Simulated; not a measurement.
Results of a calculation; reference values are marked as such.
Question: Species: Mc. Configuration: [Rn] 5f14 6d10 7s1 7p4 (a chosen configuration; the ground configuration is not known). Code: a radial shooting solver on a logarithmic mesh with Libxc functionals. Model: Dirac Kohn-Sham, PBEsol, spin-unpolarised, spherical densities, point nucleus; open shells fill j = l - 1/2 first. Some entries of the table are withheld. Estimate them.

orbital,occ.,eigenvalue (hartree),r(max) (bohr)
1s1/2,2,-7648.849,0.004773
2s1/2,2,-1576.719,0.03246
2p1/2,2,-1526.749,0.02079
2p3/2,4,-1058.099,0.03350
3s1/2,2,-424.8292,0.09431
3p1/2,2,-403.1238,0.08581
3p3/2,4,-289.1184,0.1103
3d3/2,4,-259.8171,(1)
3d5/2,6,-241.2494,(2)
4s1/2,2,-123.1257,0.2095
4p1/2,2,-112.9648,0.2043
4p3/2,4,-80.18198,0.2490
4d3/2,4,-65.84512,0.2349
4d5/2,6,-60.77515,0.2461
4f5/2,6,-41.99520,0.2002
4f7/2,8,-40.49025,0.2049
5s1/2,2,(3),0.4162
5p1/2,2,-28.49878,0.4203
5p3/2,4,-18.91416,0.5033
5d3/2,4,-12.80731,(4)
5d5/2,6,-11.49369,(5)
6s1/2,2,-6.54425,0.8152
6p1/2,2,-4.89080,(6)
5f5/2,6,-4.22594,(7)
5f7/2,8,-3.93461,(8)
6p3/2,4,-2.75239,(9)
6d3/2,4,(10),1.217
6d5/2,6,(11),1.288
7s1/2,1,-0.70158,1.797
7p1/2,2,-0.33181,2.070
7p3/2,2,-0.12921,2.847

Answer: 
(1) 3d3/2 r(max) (bohr): 0.08317
(2) 3d5/2 r(max) (bohr): 0.08901
(3) 5s1/2 eigenvalue (hartree): -32.98918
(4) 5d3/2 r(max) (bohr): 0.5177
(5) 5d5/2 r(max) (bohr): 0.5402
(6) 6p1/2 r(max) (bohr): 0.8539
(7) 5f5/2 r(max) (bohr): 0.5731
(8) 5f7/2 r(max) (bohr): 0.5850
(9) 6p3/2 r(max) (bohr): 1.045
(10) 6d3/2 eigenvalue (hartree): -0.91817
(11) 6d5/2 eigenvalue (hartree): -0.73555

The run behind this took 0.2 s on one thread (processor not recorded).
